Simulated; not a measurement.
Ligand exchange: C4H8 + SnH3(NH2) → C3H7N + SnH3(CH3)

Species: C4H8 `C=CCC`, singlet; SnH3(NH2), singlet; C3H7N (allylamine) `C=CCN`, singlet; SnH3(CH3), singlet. The partners trade CH3 for NH2: C–CH3 and Sn–NH2 bonds give way to C–NH2 and Sn–CH3.

Shapes, held fixed at every level: PBE0-D4/def2-TZVP. Flexible molecules stand in one conformer, not always the lowest. Programs: an electronic-structure code. The zero-point and thermal change to 298 K, harmonic and unscaled (PBE0-D4/def2-TZVP), is +0.1 kJ/mol.

```json
{"level": "HF/def2-SVP", "kind": "Hartree–Fock", "ΔH(298 K) (kJ/mol)": "+39.0", "less CCSD(T)/def2-TZVPP": "-5.6"}
{"level": "PBE-D4/def2-TZVPP", "kind": "GGA", "ΔH(298 K) (kJ/mol)": "+43.0", "less CCSD(T)/def2-TZVPP": "-1.6"}
{"level": "BHLYP-D4/def2-TZVPP", "kind": "global hybrid", "ΔH(298 K) (kJ/mol)": "+46.0", "less CCSD(T)/def2-TZVPP": "+1.4"}
{"level": "PBE0-D4/def2-TZVPP", "kind": "global hybrid", "ΔH(298 K) (kJ/mol)": "+42.8", "less CCSD(T)/def2-TZVPP": "-1.8"}
{"level": "wB97X-V/def2-TZVPP", "kind": "range-separated hybrid", "ΔH(298 K) (kJ/mol)": "+45.1", "less CCSD(T)/def2-TZVPP": "+0.5"}
{"level": "MP2/def2-TZVPP", "kind": "perturbation theory", "ΔH(298 K) (kJ/mol)": "+47.3", "less CCSD(T)/def2-TZVPP": "+2.7"}
{"level": "CCSD(T)/def2-TZVPP", "kind": "coupled cluster or CI", "ΔH(298 K) (kJ/mol)": "+44.6", "less CCSD(T)/def2-TZVPP": "0.0"}
```

The highest level, CCSD(T)/def2-TZVPP, gives ΔH(298 K) = +44.6 kJ/mol; the levels span +39.0 to +47.3. The column of differences is taken from that level and isn't an error. No measured value is set beside it here. For atoms past krypton def2 sets carry core potentials with scalar relativity. Correlated rows may include outer-core shells of Sn, which these sets cover unevenly.

Time and hardware: 28 timed runs behind this (inputs of 7 to 12 atoms) needed 0.9 s to 1.8 min of wall time each (median 2.3 s), on 2 threads (processor not recorded). Of these: PBE-D4/def2-TZVPP single point (4 runs), 0.9 to 2 s each; BHLYP-D4/def2-TZVPP single point (4 runs), 0.9 to 2.3 s each; wB97X-V/def2-TZVPP single point (4 runs), 2.4 to 6.5 s each; PBE0-D4/def2-TZVP vibrational analysis (4 runs), 30 s to 1.8 min each. The times give a sense of scale, and aren't a controlled comparison. The program was a development build.
